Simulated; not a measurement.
Species: the nickel ion Ni4+. Configuration: [Ne] 3s2 3p5.75 3d6 4d0.25 (fractional occupations, a model configuration). Method: Dirac Kohn-Sham, PBE, spin-unpolarised, spherical densities, point nucleus; open shells fill j = l - 1/2 first; computed with a radial shooting solver on a logarithmic mesh with Libxc functionals.

Normalised radial functions P(r) = r R(r) (large component), r in bohr:

```
   r/bohr * 2p3/2, o 3s1/2, + 4d3/2 (the largest magnitude, 2.08, reaches the edge; | marks zero, & curves that meet)
 0.004042                             & o
 0.005305                             & o
 0.006963                             &  o
 0.009067                             +* o
   0.0119                             +*  o
  0.01562                             + *  o
   0.0205                             +  * o
  0.02691                             +   *o
  0.03533                             +    o*
  0.04637                             +   o     *
  0.06086                             + o           *
  0.07989                           o +                 *
   0.1049                        o    |+                     *
   0.1365                     o       |+                        *
   0.1792                    o        | +                        *
   0.2352                       o     | +                     *
   0.3088                             |o +              *
   0.4053                             |   +    o *
    0.532                             |   +*          o
   0.6983                             |*  +            o
   0.9166                             * +          o
    1.203                            +*      o
    1.579                        +    *  o
    2.073                     +       *o
    2.699                    +        &
    3.543                      +      &
     4.65                          +  &
    6.104                            +&
    8.012                             &
```

2p3/2: eigenvalue -907.75 eV, 0 radial nodes, <r> = 0.216 bohr, 90 % of the charge inside 0.354 bohr. 3s1/2: eigenvalue -176.49 eV, 2 radial nodes at r = 0.0703, 0.300 bohr, <r> = 0.726 bohr, 90 % of the charge inside 1.08 bohr. 4d3/2: eigenvalue -25.639 eV, 1 radial node at r = 1.07 bohr, <r> = 2.81 bohr, 90 % of the charge inside 4.13 bohr.

Time and hardware: the run behind this took 0.15 s (wall time) on one thread (processor not recorded).
